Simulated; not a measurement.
A set of 12 reactions (group exchange), with CCSD(T)/CBS values in kJ/mol:

```
                                                                       reaction      ΔE
                                  `C[SiH2]NCF` + `CCS` → `C[SiH2]C(C)S` + `NCF`    50.6
`[NH2][GaH][SiH2][SiH3]` + `C=C(N)Br` → `[NH2][GaH][Br]` + `C=C(N)[SiH2][SiH3]`  -153.4
                                  `[OH][SbH2]` + `CCS` → `C[CH](S)[SbH2]` + H₂O    14.5
                        `BC([SiH3])BCl` + `O=CCBr` → `O=CCBCl` + `BC([SiH3])Br`    29.7
         `[CH3][Al]([OH])[SiH3]` + `BCBCl` → `BC([SiH3])BCl` + `[CH3][AlH][OH]`   -22.2
               `[SiH3][AlH][Br]` + `C=CC(F)S` → `F[CH](S)[AlH][SiH3]` + `C=CBr`   200.0
                         `[SH][InH2]` + `CC(O)CO` → `C[CH](O)[InH][SH]` + CH₃OH    28.7
                 `[NH2][AlH][CH]=S` + `O[SiH2]S` → `[NH2][AlH][SiH2]S` + `OC=S`   130.9
      `O[SiH](O)N[SiH2]Cl` + `C=C[SiH3]` → `[SiH3]/C=C\[SiH2]Cl` + `N[SiH](O)O`    78.2
      `CO[SiH2]S[SiH2]Cl` + `[CH3][GeH3]` → `[CH3][GeH2][SiH2]Cl` + `CO[SiH2]S`    56.7
                         `C=C(F)/C=C/F` + `[AlH3]` → `F/C=[CH]/[AlH2]` + `C=CF`   -35.1
                    `C[CH2][GaH][NH2]` + `O[SiH3]` → `[NH2][GaH][SiH2]O` + `CC`   -24.8
```

Computed with an electronic-structure code on PBE0-D4/def2-TZVP structures; ΔE is electronic, products minus reactants. CCSD(T)/CBS is the MP2 limit (def2-TZVPP, def2-QZVPP) plus CCSD(T) − MP2 in def2-TZVPP, frozen cores. This one scheme is used for every species. Double bonds are as drawn, so ΔE can hold a change between cis and trans. DFT in def2-TZVPP. B3LYP here is the variant with VWN-RPA as its local correlation; programs differ in this. def2 core potentials past Kr. For Br, Ga, Ge, In, Sb outer-core shells are correlated without core-valence functions, which leaves a few kJ/mol of doubt a bond. Scalar relativity is left out up to krypton. One conformer a species, not always the lowest. Close contacts that the SMILES don't draw, and that count in the energies: Al···S 2.55 Å in `F[CH](S)[AlH][SiH3]`.

Task: Give the mean, mean absolute and largest difference (level minus CCSD(T)/CBS, kJ/mol) for: PBE-D4, r2SCAN-D4, B3LYP-D4, ωB97X-V, ωB97M-V, PBE, r2SCAN, HF/def2-TZVPP, MP2/def2-TZVPP, SCS-MP2/def2-TZVPP, CCSD/def2-TZVPP, HF/def2-QZVPP, SCS-MP2/def2-QZVPP, MP2/CBS(def2). (Best estimate.)

Result: Computed: 
```csv
level,mean,mean absolute,largest
PBE-D4,-5.7,13.4,-46.7
r2SCAN-D4,-1.1,6.5,-26.0
B3LYP-D4,-0.8,5.7,-16.6
ωB97X-V,0.8,5.3,-16.7
ωB97M-V,0.3,3.9,10.3
PBE,-4.9,14.5,-47.6
r2SCAN,-0.9,7.0,-26.1
HF/def2-TZVPP,8.2,16.7,38.3
MP2/def2-TZVPP,0.1,3.6,-9.6
SCS-MP2/def2-TZVPP,1.6,2.9,5.7
CCSD/def2-TZVPP,1.6,3.3,8.8
HF/def2-QZVPP,8.6,16.9,37.7
SCS-MP2/def2-QZVPP,1.7,3.4,8.8
MP2/CBS(def2),-0.2,5.0,-11.3
```

The largest T1 diagnostic in the set is 0.018, for `OC=S` (customary mark 0.02).

CCSD(T)/CBS is a level of theory with its own doubt, and the functionals carry their triple-zeta basis error, so these figures describe this set and don't rank the functionals.

Wall times of runs on species here (3 to 15 atoms): PBE-D4/def2-TZVPP single point (46 runs), 0.25 to 10 s each on 2 to 4 threads, plus one NVIDIA H100 GPU for 4 of the runs; r2SCAN-D4/def2-TZVPP single point (46 runs), 0.45 to 8 s each on 2 to 4 threads, plus one NVIDIA H100 GPU for 4 of the runs; wB97X-V/def2-TZVPP single point (46 runs), 0.5 to 13 s each on 2 to 4 threads, plus one NVIDIA H100 GPU for 4 of the runs; CCSD(T)/def2-QZVPP single point (8 runs), 1.4 s to 4.8 min each on 2 threads, plus one NVIDIA H100 GPU for 3 of the runs; PBE0-D4/def2-TZVP relaxation (46 runs), 0.8 s to 2.7 min each on 2 to 4 threads, plus one NVIDIA H100 GPU for 5 of the runs; PBE0-D4/def2-TZVP vibrational analysis (33 runs), 0.8 s to 3.7 min each on 2 to 4 threads, plus one NVIDIA H100 GPU for one of the runs. They ran on various AMD EPYC, Arm Neoverse and Intel Xeon processors (where recorded). Some hosts and some GPUs were shared with other jobs. The program was a development build.
